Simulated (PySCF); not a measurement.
The aim was a calculation of H$_{2}$Zn (SMILES [ZnH2]), singlet, geometry from GFN2-xTB (such geometries of metal compounds can be far from the true shape) with PySCF with BHANDHLYP/6-31G.

Input for PySCF:
```python
from pyscf import gto, scf, dft

mol = gto.Mole()
mol.atom = '''
    Zn    0.000000    0.000000    0.000000
    H    -0.000000   -0.000000   -1.499255
    H     0.000000    0.000000    1.499255
'''
mol.basis = '6-31g'
mol.charge = 0
mol.spin = 0
mol.verbose = 3
mol.build()

mf = dft.RKS(mol)
mf.xc = '50*HF + 0.5*B88, LYP'
mf.kernel()
```

What the program printed (banner, timings and long lists left out):

```
converged SCF energy = -5588.02356996258
```

Question: Why isn't this the intended calculation, and what should change?

Answer: Exact exchange was typed in per cent. The run ends without an error, but with the wrong result: -5588.02357 Eh against -1780.17417 Eh for the correct input (-3807.85 Eh). Signs: functional in use 50*HF + 0.5*B88, LYP in place of bhandhlyp. Mend: '0.5*HF + 0.5*B88, LYP'.
```diff
 mf = dft.RKS(mol)
-mf.xc = '50*HF + 0.5*B88, LYP'
+mf.xc = 'bhandhlyp'
 mf.kernel()
```
